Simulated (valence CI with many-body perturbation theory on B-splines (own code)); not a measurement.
The numbers below are computed, except where a source is named.
## Ds¹⁰⁵⁺: input, log and results

The program does CI of the valence electrons with many-body perturbation theory for a frozen closed Dirac-Fock core.

Command, and the settings that its task file holds:

```sh
python run_cv.py task.json out
```

```
atom Ds  Z=110  mass_number=282  rms_radius_fm=6.0522
core [He]
valence 2s2 2p2
avg = 1
basis = S
breit = 1
cap = 10000
capref = 1200
cscale = 1
de = 0.0
dress = 0
eps = 2e-08
extrap = 1
h = 0.27
hh = 1
l2 = 3
lcore = 6
maxit = 60
n2 = 5
natural = 1
nlev = 21
nno = [3, 3, 3, 2, 1]
nroot = 26
nsp = [3, 3, 2, 1, 0]
pt2 = 1
qed = 1
rpa = 1
s1 = 1
s2 = 1
s3 = 1
screen = 1
tol = 2e-05
whole = 1
```

Problem. What became of the run, and why?

Solution. It gave no result: the electrons of core and valence do not add up to the charge. The program said: "core and valence hold 6 electrons, the ion has 5".
